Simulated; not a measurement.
Numerical settings for the mendelevium ion Md+, [Rn] 5f13 7s1. All-electron calculation, scalar-relativistic Kohn-Sham, PBEsol, spin-polarised, spherical densities, finite nucleus; open shells are filled with parallel spins first (spin-orbit coupling, left out, can overturn this in heavy ions); Fermi nuclear charge, rms radius 5.89 fm (estimated from 0.836 A^(1/3) + 0.57 fm). Program: a radial shooting solver on a logarithmic mesh with Libxc functionals. The defaults (mesh step 0.008 in ln r, mesh end at 40 bohr or more with all orbitals vanishing there, Anderson mixing 0.5 over 9 steps, residual threshold near 1e-9 with the energy settled to 1e-9 hartree or 1e-11 of itself, here a cap of 73 iterations) give E = -35599.991 hartree and 7s at -10.052 eV in 16 iterations. Run on one thread of a shared host, so times are rough (Arm Neoverse V1): 0.39 s of CPU time, 0.39 s wall, 16 iterations on 2398 mesh points. Changes against that run (0 stands for a change within the tolerance of the run):

\begin{tabular}{lrrrrr}
setting & iterations & converged & E (mhartree) & e(7s) (meV) & CPU (s) \\ \hline
mesh step in ln r 0.2 & 4 & no & diverged & - & 0.01 \\
mesh step in ln r 0.03 & 16 & yes & +0.0355 & 0 & 0.12 \\
mesh step in ln r 0.012 & 16 & yes & 0 & 0 & 0.27 \\
mesh end (bohr) 5 & 16 & yes & +84.1 & +2.75e+03 & 0.36 \\
mesh end (bohr) 12 & 16 & yes & +0.00633 & +0.548 & 0.37 \\
residual threshold 0.001 & 11 & yes & 0 & +0.004 & 0.3 \\
residual threshold 1e-05 & 11 & yes & 0 & +0.004 & 0.31 \\
mixing 2.5 & 20 & yes & 0 & 0 & 0.46 \\
linear mixing, mixing 0.05 & 73 & no & -85.3 & -106 & 1.7 \\
linear mixing, mixing 0.2 & 73 & no & 0 & 0 & 1.4 \\
mixing history 20 & 20 & yes & 0 & 0 & 0.45 \\
iteration cap 3 & 3 & no & -811 & -971 & 0.11 \\
\end{tabular}

Settings that end as converged yet miss the energy by more than 1 mhartree: mesh end (bohr) 5 (+0.0841 hartree). A mesh that ends early acts as a hard wall.
